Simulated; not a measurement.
The numbers below are computed, except where a source is named.
Species: Sg6+. Configuration: [Rn] 5f14.

Code: a radial shooting solver on a logarithmic mesh with Libxc functionals. Model: Dirac Kohn-Sham, Slater X-alpha with alpha = 0.559, spin-unpolarised, spherical densities, point nucleus.

Energy parts (eV):
total: -1107332.56
kinetic: 1514314.21
electron-nucleus: -3002591.40
Hartree: 394524.92
exchange: -13580.29

Orbitals (lengths in bohr, moments of r in powers of bohr; r(90%) holds 90 % of the orbital's charge):
orbital  occ.  eigenvalue (eV)      <r>  r(90%)  small-component weight
1s1/2       2        -165654.9  0.01083  0.0205                1.80e-01
2s1/2       2        -32800.25  0.04458  0.0716                4.38e-02
2p1/2       2        -31726.64  0.03525  0.0611                4.40e-02
2p3/2       4        -23764.65  0.04763  0.0776                3.45e-02
3s1/2       2        -8675.985   0.1174   0.174                1.53e-02
3p1/2       2        -8197.262   0.1094   0.167                1.52e-02
3p3/2       4        -6297.445   0.1315   0.197                1.24e-02
3d3/2       4        -5599.127   0.1124   0.175                1.23e-02
3d5/2       6        -5254.248   0.1186   0.183                1.17e-02
4s1/2       2        -2434.120   0.2527   0.362                5.84e-03
4p1/2       2        -2212.178   0.2493   0.362                5.73e-03
4p3/2       4        -1683.706   0.2907   0.419                4.63e-03
4d3/2       4        -1350.960   0.2830   0.418                4.41e-03
4d5/2       6        -1261.414   0.2943   0.434                4.18e-03
4f5/2       6        -823.1614   0.2748   0.420                3.83e-03
4f7/2       8        -797.5323   0.2802   0.427                3.73e-03
5s1/2       2        -638.7483   0.5061   0.713                2.13e-03
5p1/2       2        -544.4818   0.5186   0.737                2.01e-03
5p3/2       4        -399.5518   0.6035   0.857                1.58e-03
5d3/2       4        -266.3070   0.6493   0.940                1.34e-03
5d5/2       6        -245.4175   0.6768   0.980                1.25e-03
6s1/2       2        -154.0448    1.078    1.52                5.61e-04
6p1/2       2        -123.5331    1.170    1.67                4.73e-04
6p3/2       4         -97.2406    1.393    1.98                3.35e-04
5f5/2       6         -94.1251   0.8526    1.31                7.97e-04
5f7/2       8         -90.4522   0.8749    1.35                7.61e-04

The highest occupied level is 5f7/2 at -90.452 eV. Summed over all electrons, <r^2> = 37.73 bohr^2, which gives a Langevin (diamagnetic) susceptibility term of -29.9 x 10^-6 cm^3/mol. For comparison, the ionisation energy in NIST's Atomic Spectra Database is 109 eV (theoretical). In exact Kohn-Sham theory the highest level is minus the ionisation energy, but local and semilocal functionals leave it too shallow, through self-interaction and a potential that decays too fast; potentials with the right tail come closer. The density falls to 0.001 e/bohr^3 at r = 2.84 bohr.

Time and hardware: the run behind this needed 0.19 s of wall time on one thread (processor not recorded).
